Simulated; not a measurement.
All-electron atom: Rf2+ in [Rn] 5f14 7s2 (the NIST ground configuration). Calculated with a radial shooting solver on a logarithmic mesh with Libxc functionals: scalar-relativistic Kohn-Sham, OLYP, spin-polarised, spherical densities, finite nucleus; Fermi nuclear charge, rms radius 5.95 fm (estimated from 0.836 A^(1/3) + 0.57 fm).

Radial electron density D(r) = 4 pi r^2 rho(r):

```
   r/bohr * D(r) (the largest magnitude, 211, reaches the edge; | marks zero)
 0.001229 |             *
 0.001442 |                *
 0.001679 |                  *
  0.00197 |                     *
 0.002293 |                         *
 0.002691 |                            *
 0.003133 |                               *
 0.003677 |                                  *
  0.00428 |                                     *
 0.005023 |                                       *
 0.005847 |                                        *
 0.006862 |                                        *
 0.007988 |                                       *
 0.009374 |                                      *
  0.01091 |                                    *
  0.01281 |                                  *
  0.01503 |                                  *
   0.0175 |                                    *
  0.02053 |                                        *
   0.0239 |                                             *
  0.02805 |                                                   *
  0.03265 |                                                      *
  0.03832 |                                                      *
  0.04461 |                                                  *
  0.05235 |                                             *
  0.06095 |                                           *
  0.07152 |                                             *
  0.08326 |                                                  *
  0.09771 |                                                     *
   0.1137 |                                                   *
   0.1335 |                                            *
   0.1554 |                                     *
   0.1824 |                                   *
   0.2123 |                                       *
   0.2491 |                                        *
     0.29 |                                   *
   0.3403 |                        *
   0.3994 |                 *
    0.465 |              *
   0.5456 |               *
   0.6352 |              *
   0.7454 |           *
   0.8678 |        *
    1.018 |      *
    1.186 |    *
    1.391 |  *
     1.62 | *
    1.901 |*
    2.213 |*
    2.597 *
    3.023 *
    3.547 *
     4.13 *
    4.846 *
    5.642 *
    6.621 *
    7.708 *
```

D(r) has 5 maxima, at r = 0.00649, 0.0351, 0.101, 0.239, 0.550 bohr, and minima at 0.0141, 0.0624, 0.174, 0.476 bohr, inside which lie 1.81, 10.69, 30.36, 63.19 electrons.

The calculation behind this took 0.37 s (wall time) on one thread (processor not recorded).
